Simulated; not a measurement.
`[CH3][Al]([NH2])[Cl]` + `C[SiH3]` → `[NH2][Al]([Cl])[CH2][SiH3]` + CH₄  (formal exchange of groups at the Al–C bond)

Computed with an electronic-structure code on PBE0-D4/def2-TZVP structures; ΔE is electronic, products minus reactants. CCSD(T)/CBS adds triple-zeta CCSD(T) − MP2 to the extrapolated MP2 energy (def2 sets, frozen cores). This one scheme is used for every species. DFT in def2-TZVPP. Each species was taken in one conformer, which may not be the lowest.

(1) Is it downhill or uphill in electronic energy at CCSD(T)/CBS, and by how much? (Estimate.)

(2) What do these levels give: PBE-D4, ωB97X-V, ωB97M-V, B2PLYP, PBE, PBE0, HF/def2-TZVPP, SCS-MP2/def2-TZVPP, CCSD/def2-TZVPP, MP2/def2-QZVPP, SCS-MP2/def2-QZVPP, MP2/CBS(def2)? (An estimate is asked.)

Largest T1 diagnostic among the species: 0.010.

Results:

(1) Computed: Downhill: ΔE = -16.4 kJ/mol.

(2) The program gave: PBE-D4 -15.6, ωB97X-V -14.4, ωB97M-V -14.7, B2PLYP -12.7, PBE -11.6, PBE0 -12.4, HF/def2-TZVPP -10.0, SCS-MP2/def2-TZVPP -16.4, CCSD/def2-TZVPP -15.0, MP2/def2-QZVPP -17.9, SCS-MP2/def2-QZVPP -16.1, MP2/CBS(def2) -17.9 kJ/mol.

In def2-TZVPP, CCSD(T) changes the Hartree–Fock value by −6.5 kJ/mol (the triples alone add −1.5 kJ/mol) and MP2 changes it by −8.0 kJ/mol. The D4 term adds −6.2 kJ/mol with B3LYP and −3.7 kJ/mol with PBE0; it sums over pairs of atoms, weighted by their polarisabilities, and B3LYP, whose exchange is more repulsive, gets the larger term.

B3LYP here is the variant with VWN-RPA as its local correlation; programs differ in this.

Wall-clock times of runs on species here (5 to 12 atoms): PBE-D4/def2-TZVPP single point (4 runs), 0.3 to 3.6 s each on 2 to 4 threads; CCSD(T)/def2-QZVPP single point, 4.8 s on 2 threads; PBE0-D4/def2-TZVP vibrational analysis (3 runs), 1.7 s to 2.3 min each on 2 to 4 threads; CCSD(T)/def2-TZVPP single point (4 runs), 0.55 s to 4.2 min each on 2 to 4 threads. They ran on Arm Neoverse V1 or Arm Neoverse V2 (where recorded). Some hosts were shared, so the times are rough. The program was a development build.
